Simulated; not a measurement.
The gradient vanishes at this geometry of [BH4O3]+ (point group Cs).

```xyz
8

O      0.9497    -0.9284    -0.5206
B      0.2066     0.0818    -0.0697
O      0.2814     1.3828     0.2090
O     -1.1851    -0.4108     0.2157
H      1.8779    -0.7826    -0.7714
H      1.1108     1.8698     0.0651
H     -1.8408     0.1541     0.6758
H     -1.4008    -1.3668     0.1960
```
Charge +1, spin multiplicity 1.

Question: A frequency calculation with PBE/def2-TZVP, restricted follows. What does it show?

Answer: Minimum. Vibrational wavenumbers (cm⁻¹): 184, 322, 355, 428, 457, 503 (the lowest ones).
